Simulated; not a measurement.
The B1–H2 bond of BFH4O (SMILES BF.O) is stretched (multiplicity 1, the rest rigid).
Geometry at rest (charge 0, multiplicity 1):
```xyz
7

B     -0.69712     0.24215     0.15348
H     -0.93346     0.39115     1.32104
H     -1.54977    -0.17853    -0.57953
F      0.15679     1.16837    -0.40105
O      0.34633    -1.19622     0.24625
H      1.12414    -0.97129     0.77640
H      0.66294    -1.39760    -0.64585
```

Cores are frozen in the correlated methods.

Codes used: the program with Gaussian orbitals.

Energies above the point at 1.201 Å (the B3LYP-D3(BJ) bond length), FIC-MRCISD+Q on CASSCF(2,2)/cc-pVTZ (kcal/mol): 4.61 at 1.080 Å; 3.13 at 1.321 Å; 109.95 at 3.842 Å.

Task: Take the last value as the depth D of a Morse curve D(1 − e^(−a(R − R₀)))², fit a and R₀ to the two near points, and test it at 1.621 and 2.101 Å.

Result: 
With D = 110.0, both near points (counted from the curve's value at 1.201 Å) are met by a = 1.55 Å⁻¹ and R₀ = 1.201 Å, so k = 2Da² = 526 kcal/(mol Å²). The curve then gives 25.1 and 62.1 kcal/mol; the level itself gives 24.5 and 62.4, so Morse is off by 0.5 and -0.3.
